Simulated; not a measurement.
Results of a calculation; reference values are marked as such.
The californium ion Cf2+, 96 electrons, occupied as [Rn] 5f9 7d1 (not the ground configuration).

Level of theory: Dirac Kohn-Sham, PBE, spin-unpolarised, spherical densities, point nucleus; open shells are shared between the two j in proportion to 2j + 1 (a radial shooting solver on a logarithmic mesh with Libxc functionals).

Energy parts (hartree):
part                       energy
total                 -33107.8868
kinetic                42295.0747
electron-nucleus      -87009.7418
Hartree                12145.7982
exchange-correlation    -539.0179

Orbitals (lengths in bohr, moments of r in powers of bohr; r(max) is where P^2 peaks):
orbital	occ.	eigenvalue (hartree)	r(max)	small-component weight
1s1/2	2	-4978.727	0.007182	1.49e-01
2s1/2	2	-953.4876	0.04389	3.55e-02
2p1/2	2	-920.7637	0.03074	3.56e-02
2p3/2	4	-726.9734	0.04050	2.92e-02
3s1/2	2	-246.0858	0.1244	1.23e-02
3p1/2	2	-231.3069	0.1147	1.22e-02
3p3/2	4	-185.9076	0.1340	1.03e-02
3d3/2	4	-163.3009	0.1025	1.02e-02
3d5/2	6	-154.4602	0.1075	9.79e-03
4s1/2	2	-65.59185	0.2760	4.56e-03
4p1/2	2	-58.82903	0.2716	4.45e-03
4p3/2	4	-46.61882	0.3081	3.73e-03
4d3/2	4	-36.10796	0.2949	3.52e-03
4d5/2	6	-33.92051	0.3050	3.35e-03
4f5/2	6	-20.07442	0.2557	3.01e-03
4f7/2	8	-19.47492	0.2600	2.94e-03
5s1/2	2	-15.61952	0.5642	1.56e-03
5p1/2	2	-12.87644	0.5771	1.45e-03
5p3/2	4	-9.77212	0.6503	1.19e-03
5d3/2	4	-5.79779	0.6912	9.76e-04
5d5/2	6	-5.33599	0.7143	9.17e-04
5f5/2	3.85714	-1.04056	0.8575	4.87e-04
5f7/2	5.14286	-0.97678	0.8748	4.63e-04
6s1/2	2	-2.90676	1.183	3.84e-04
6p1/2	2	-2.08641	1.282	3.10e-04
6p3/2	4	-1.57785	1.484	2.26e-04
7d3/2	0.4	-0.28641	5.617	2.28e-05
7d5/2	0.6	-0.27953	5.757	2.24e-05

The highest occupied level is 7d5/2 at -7.606 eV. Summed over all electrons, <r^2> = 88.65 bohr^2, which gives a Langevin (diamagnetic) susceptibility term of -70.2 x 10^-6 cm^3/mol. The density falls to 0.001 e/bohr^3 at r = 3.47 bohr.

Run time: the calculation behind this took 0.23 s (wall time) on one thread (processor not recorded).
